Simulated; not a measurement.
Reactions of `B[SiH](N)[SiH2]F`.

Program: an electronic-structure code. Geometries: PBE0-D4/def2-TZVP. ΔE: electronic, gas phase. CCSD(T)/CBS adds triple-zeta CCSD(T) − MP2 to the extrapolated MP2 energy (def2 sets, frozen cores). This one scheme is used for every species. One conformer a species, not always the lowest. Close contacts that the SMILES don't draw, and that count in the energies: Cl···B 2.18 Å in `B[SiH](N)Cl`.

Order these by ΔE at CCSD(T)/CBS, lowest first. (Estimate.)
A. `B[SiH](N)[SiH2]F` + acetic acid → `CC(=O)O[SiH2]F` + `B[SiH2]N`
B. `B[SiH](N)[SiH2]F` + `ClC1C[SiH2]1` → `F[SiH2]C1C[SiH2]1` + `B[SiH](N)Cl`
C. `B[SiH](N)[SiH2]F` + `CC(O)(F)F` → `CC(O)(F)[SiH2]F` + `B[SiH](N)F`
D. `B[SiH](N)[SiH2]F` + `FC1C=C1` → `N[SiH2][SiH2]F` + `BC1=CC1F`
E. `B[SiH](N)[SiH2]F` + `N[SiH3]` → `B[SiH2]N` + `F[SiH2]N[SiH3]`
F. `B[SiH](N)[SiH2]F` + `C=CCCl` → `B[SiH](N)Cl` + `C=CC[SiH2]F`

B (-209.3 kJ/mol), F (-181.6 kJ/mol), C (-150.6 kJ/mol), A (-104.9 kJ/mol), E (-88.9 kJ/mol), D (-57.6 kJ/mol).

Largest T1 diagnostic: 0.015, for `CC(=O)O`.

Wall times of runs on species here: PBE0-D4/def2-TZVP vibrational analysis (14 runs), 15 s to 4.9 min each. They ran on 2 to 4 threads of various AMD EPYC, Arm Neoverse and Intel Xeon processors (where recorded), plus one NVIDIA H100 GPU for 2 of the runs. Some shared hosts and GPUs; development build.
